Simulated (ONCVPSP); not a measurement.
# francium: ONCV pseudisation with PBE, fully relativistic reference atom.

ONCVPSP 4.0.1 input, shortened (lines: element, Z, core and valence counts, functional; n l f; lmax; l rc ep ncon nbas qcut; lloc lpopt rc5 dvloc0; l nproj debl; icmod fcfact rcfact), PBE, fully relativistic:

```
  Fr 87.00   13    3        4      upf
    1    0    2.00
    2    0    2.00
    2    1    6.00
    3    0    2.00
    3    1    6.00
    3    2   10.00
    4    0    2.00
    4    1    6.00
    4    2   10.00
    4    3   14.00
    5    0    2.00
    5    1    6.00
    5    2   10.00
    6    0    2.00
    6    1    6.00
    7    1    1.00
    2
    0    2.55    0.00    4    8    3.70
    1    4.00    0.00    4    8    3.20
    2    3.15    0.15    4    8    3.60
    4    5    1.80    0.00
    0    2    3.20
    1    2    0.80
    2    2    1.70
    3    6.00    1.00
```

Open shells are filled in proportion to 2j + 1.

In the d channel the program set the typed energies aside and used 0.050, 1.750 Ha (j = l + 1/2; the other j can differ).

All-electron outer shells of the reference configuration (PBE, scalar-relativistic, ld1.x):

```tsv
shell	level (eV)	outermost node (bohr)	outermost maximum (bohr)
6s	-29.94	0.88	1.58
6p	-13.64	1.01	1.93
7p	-1.27	2.77	7.09
```

What the tests gave:

* Cutoffs needed: 5.8 Ha and 14 Ha (the cutoffs (Ha) at which the residual kinetic energy of the hardest occupied pseudo-wave falls to 1 and 0.1 mHa per electron)
* Ghost test: no bound ghost flagged; GHOST(+) flagged for p3/2 at 38.4 eV, s at 52.7 eV
* Largest excitation error: -19 meV (all-electron minus pseudo) for 6s1 6p6 7s1 7p0, out of 4 test configurations
* rms error of d²Exc/dni dnj: 7.34 mHa without and 5.01 mHa with the model core

Generation and tests took about 7 s on one core of a shared server CPU.
